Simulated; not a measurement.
## Molecular dynamics of CAlClFN

The input (input.yaml):

```yaml
crystal:
  periodic: [false, false, false]
  atoms:
    - { symbol: "N", position_ang: [1.272071, -1.365483, 1.59143] }
    - { symbol: C, position_ang: [0.645694, -0.74238, 0.827145] }
    - { symbol: Al, position_ang: [-0.359742, 0.26802, -0.433994] }
    - { symbol: F, position_ang: [-1.585774, -0.482109, -1.235207] }
    - { symbol: Cl, position_ang: [0.07755, 2.248353, -0.790774] }
basis:
  gaussian: { orbitals: def2-SVP }
hamiltonian:
  xc: lda
md:
  timestep: 2.0
  n_steps: 150
  ensemble: nvt_langevin
  temperature: 200.0
  initial_velocities: maxwell_boltzmann
  seed: 856300
  friction: 0.05
  temperature_schedule:
    - { n_steps: 37, end_temperature: 200.0 }
    - { n_steps: 113, end_temperature: 600.0 }
scf:
  lower_state_search: "off"
```

Command:

```bash
$ dft run input.yaml --threads 1 --pin off --max-ram 2048MiB --backend cpu --events-out ev --progress --plain --runs-dir out
```

It starts from a relaxed structure.

Output, in part (one step line in 3, the closing report, with atoms numbered from 0):

```
md step     0: t =     0.00 fs  T =   160.0 K (target 200.0 K)  F+E_penalty+E_count = -24248.85916334 eV  E_kin = 0.103408 eV  (16 SCF iters)
md step     3: t =     6.00 fs  T =    72.4 K (target 200.0 K)  F+E_penalty+E_count = -24248.83150928 eV  E_kin = 0.046761 eV  (22 SCF iters)
md step     6: t =    12.00 fs  T =   110.2 K (target 200.0 K)  F+E_penalty+E_count = -24248.80490636 eV  E_kin = 0.071231 eV  (21 SCF iters)
md step     9: t =    18.00 fs  T =   157.5 K (target 200.0 K)  F+E_penalty+E_count = -24248.77292310 eV  E_kin = 0.101761 eV  (22 SCF iters)
md step    12: t =    24.00 fs  T =   159.4 K (target 200.0 K)  F+E_penalty+E_count = -24248.80630979 eV  E_kin = 0.103047 eV  (22 SCF iters)
md step    15: t =    30.00 fs  T =   188.1 K (target 200.0 K)  F+E_penalty+E_count = -24248.80824066 eV  E_kin = 0.121589 eV  (22 SCF iters)
md step    18: t =    36.00 fs  T =   131.5 K (target 200.0 K)  F+E_penalty+E_count = -24248.81521525 eV  E_kin = 0.084959 eV  (21 SCF iters)
md step    21: t =    42.00 fs  T =   238.9 K (target 200.0 K)  F+E_penalty+E_count = -24248.83586797 eV  E_kin = 0.154381 eV  (21 SCF iters)
md step    24: t =    48.00 fs  T =   220.1 K (target 200.0 K)  F+E_penalty+E_count = -24248.84090641 eV  E_kin = 0.142254 eV  (21 SCF iters)
md step    27: t =    54.00 fs  T =   169.7 K (target 200.0 K)  F+E_penalty+E_count = -24248.80266114 eV  E_kin = 0.109703 eV  (22 SCF iters)
md step    30: t =    60.00 fs  T =   203.6 K (target 200.0 K)  F+E_penalty+E_count = -24248.78165832 eV  E_kin = 0.131571 eV  (21 SCF iters)
md step    33: t =    66.00 fs  T =   190.5 K (target 200.0 K)  F+E_penalty+E_count = -24248.78696485 eV  E_kin = 0.123148 eV  (21 SCF iters)
md step    36: t =    72.00 fs  T =   179.2 K (target 200.0 K)  F+E_penalty+E_count = -24248.76392585 eV  E_kin = 0.115812 eV  (21 SCF iters)
md step    39: t =    78.00 fs  T =   106.6 K (target 205.3 K)  F+E_penalty+E_count = -24248.72577947 eV  E_kin = 0.068922 eV  (22 SCF iters)
md step    42: t =    84.00 fs  T =   183.7 K (target 215.9 K)  F+E_penalty+E_count = -24248.76576299 eV  E_kin = 0.118740 eV  (22 SCF iters)
md step    45: t =    90.00 fs  T =   237.5 K (target 226.5 K)  F+E_penalty+E_count = -24248.80043078 eV  E_kin = 0.153500 eV  (22 SCF iters)
md step    48: t =    96.00 fs  T =   253.7 K (target 237.2 K)  F+E_penalty+E_count = -24248.79334472 eV  E_kin = 0.163963 eV  (21 SCF iters)
md step    51: t =   102.00 fs  T =   226.2 K (target 247.8 K)  F+E_penalty+E_count = -24248.75758101 eV  E_kin = 0.146194 eV  (21 SCF iters)
md step    54: t =   108.00 fs  T =   350.0 K (target 258.4 K)  F+E_penalty+E_count = -24248.77968345 eV  E_kin = 0.226218 eV  (21 SCF iters)
md step    57: t =   114.00 fs  T =   347.1 K (target 269.0 K)  F+E_penalty+E_count = -24248.79107795 eV  E_kin = 0.224311 eV  (22 SCF iters)
md step    60: t =   120.00 fs  T =   271.3 K (target 279.6 K)  F+E_penalty+E_count = -24248.78429564 eV  E_kin = 0.175326 eV  (22 SCF iters)
md step    63: t =   126.00 fs  T =   362.8 K (target 290.3 K)  F+E_penalty+E_count = -24248.77607817 eV  E_kin = 0.234498 eV  (22 SCF iters)
md step    66: t =   132.00 fs  T =   148.7 K (target 300.9 K)  F+E_penalty+E_count = -24248.77637708 eV  E_kin = 0.096112 eV  (22 SCF iters)
md step    69: t =   138.00 fs  T =    84.5 K (target 311.5 K)  F+E_penalty+E_count = -24248.79133005 eV  E_kin = 0.054639 eV  (22 SCF iters)
md step    72: t =   144.00 fs  T =   115.2 K (target 322.1 K)  F+E_penalty+E_count = -24248.80600727 eV  E_kin = 0.074477 eV  (22 SCF iters)
md step    75: t =   150.00 fs  T =   231.8 K (target 332.7 K)  F+E_penalty+E_count = -24248.80636099 eV  E_kin = 0.149797 eV  (22 SCF iters)
md step    78: t =   156.00 fs  T =   191.4 K (target 343.4 K)  F+E_penalty+E_count = -24248.78127361 eV  E_kin = 0.123675 eV  (22 SCF iters)
md step    81: t =   162.00 fs  T =   341.6 K (target 354.0 K)  F+E_penalty+E_count = -24248.78177562 eV  E_kin = 0.220795 eV  (22 SCF iters)
md step    84: t =   168.00 fs  T =   263.3 K (target 364.6 K)  F+E_penalty+E_count = -24248.76412083 eV  E_kin = 0.170185 eV  (21 SCF iters)
md step    87: t =   174.00 fs  T =   183.3 K (target 375.2 K)  F+E_penalty+E_count = -24248.68314728 eV  E_kin = 0.118438 eV  (22 SCF iters)
md step    90: t =   180.00 fs  T =   167.4 K (target 385.8 K)  F+E_penalty+E_count = -24248.59956080 eV  E_kin = 0.108218 eV  (22 SCF iters)
md step    93: t =   186.00 fs  T =   594.8 K (target 396.5 K)  F+E_penalty+E_count = -24248.66081251 eV  E_kin = 0.384410 eV  (21 SCF iters)
md step    96: t =   192.00 fs  T =   549.1 K (target 407.1 K)  F+E_penalty+E_count = -24248.68601464 eV  E_kin = 0.354915 eV  (21 SCF iters)
md step    99: t =   198.00 fs  T =   679.8 K (target 417.7 K)  F+E_penalty+E_count = -24248.71390925 eV  E_kin = 0.439349 eV  (21 SCF iters)
md step   102: t =   204.00 fs  T =   478.2 K (target 428.3 K)  F+E_penalty+E_count = -24248.74560151 eV  E_kin = 0.309035 eV  (21 SCF iters)
md step   105: t =   210.00 fs  T =   380.4 K (target 438.9 K)  F+E_penalty+E_count = -24248.70523041 eV  E_kin = 0.245880 eV  (22 SCF iters)
md step   108: t =   216.00 fs  T =   573.2 K (target 449.6 K)  F+E_penalty+E_count = -24248.71368220 eV  E_kin = 0.370485 eV  (22 SCF iters)
md step   111: t =   222.00 fs  T =   460.9 K (target 460.2 K)  F+E_penalty+E_count = -24248.68903648 eV  E_kin = 0.297875 eV  (22 SCF iters)
md step   114: t =   228.00 fs  T =   569.6 K (target 470.8 K)  F+E_penalty+E_count = -24248.77338556 eV  E_kin = 0.368120 eV  (22 SCF iters)
md step   117: t =   234.00 fs  T =   334.6 K (target 481.4 K)  F+E_penalty+E_count = -24248.78898585 eV  E_kin = 0.216228 eV  (22 SCF iters)
md step   120: t =   240.00 fs  T =   407.6 K (target 492.0 K)  F+E_penalty+E_count = -24248.74977244 eV  E_kin = 0.263446 eV  (22 SCF iters)
md step   123: t =   246.00 fs  T =   492.6 K (target 502.7 K)  F+E_penalty+E_count = -24248.70895473 eV  E_kin = 0.318357 eV  (22 SCF iters)
md step   126: t =   252.00 fs  T =   396.3 K (target 513.3 K)  F+E_penalty+E_count = -24248.65084806 eV  E_kin = 0.256099 eV  (22 SCF iters)
md step   129: t =   258.00 fs  T =   530.9 K (target 523.9 K)  F+E_penalty+E_count = -24248.66924711 eV  E_kin = 0.343152 eV  (20 SCF iters)
md step   132: t =   264.00 fs  T =   729.0 K (target 534.5 K)  F+E_penalty+E_count = -24248.79701042 eV  E_kin = 0.471139 eV  (21 SCF iters)
md step   135: t =   270.00 fs  T =   187.7 K (target 545.1 K)  F+E_penalty+E_count = -24248.81364191 eV  E_kin = 0.121285 eV  (22 SCF iters)
md step   138: t =   276.00 fs  T =   436.4 K (target 555.8 K)  F+E_penalty+E_count = -24248.75935377 eV  E_kin = 0.282073 eV  (20 SCF iters)
md step   141: t =   282.00 fs  T =   551.5 K (target 566.4 K)  F+E_penalty+E_count = -24248.77711701 eV  E_kin = 0.356466 eV  (21 SCF iters)
md step   144: t =   288.00 fs  T =   462.0 K (target 577.0 K)  F+E_penalty+E_count = -24248.77677414 eV  E_kin = 0.298587 eV  (20 SCF iters)
md step   147: t =   294.00 fs  T =   436.7 K (target 587.6 K)  F+E_penalty+E_count = -24248.72922617 eV  E_kin = 0.282218 eV  (21 SCF iters)
md step   150: t =   300.00 fs  T =   605.9 K (target 598.2 K)  F+E_penalty+E_count = -24248.64493244 eV  E_kin = 0.391569 eV  (22 SCF iters)
Total energy: -24248.64496412 eV, -891.1212661096 hartree
Atom 0 at     1.320814    -1.701309     1.626901 Å, force    -1.138255     2.975315    -2.078356 eV/Å
Atom 1 at     0.892162    -0.801959     0.948003 Å, force     0.644509    -2.894860     1.872808 eV/Å
Atom 2 at    -0.250558     0.207755    -0.239114 Å, force     0.972217     0.897704     0.017204 eV/Å
Atom 3 at    -1.234988    -0.661093    -1.232238 Å, force    -0.097201     0.149647     0.100222 eV/Å
Atom 4 at     0.113429     2.298638    -0.422707 Å, force    -0.381271    -1.127806     0.088121 eV/Å
Dipole moment:    -0.237967     0.328896    -0.135742 e Å
```

All steps were run. The schedule's set-point averaged 467 K over the second half and the system 424 K. A run of 0.3 ps of so small a system gives no equilibrium averages.

The same pairs are bonded in the first frame and the last. Pairs count as bonded within 1.25 times the sum of covalent radii (0.12 Å more for H–H).

Last frame:

```xyz
5
Properties=species:S:1:pos:R:3
N 1.321 -1.701 1.627
C 0.892 -0.802 0.948
Al -0.251 0.208 -0.239
F -1.235 -0.661 -1.232
Cl 0.113 2.299 -0.423
```

The run took 2.3 min on 1 thread of Arm Neoverse V1, with other jobs on the host, peak memory 0.1 GiB.
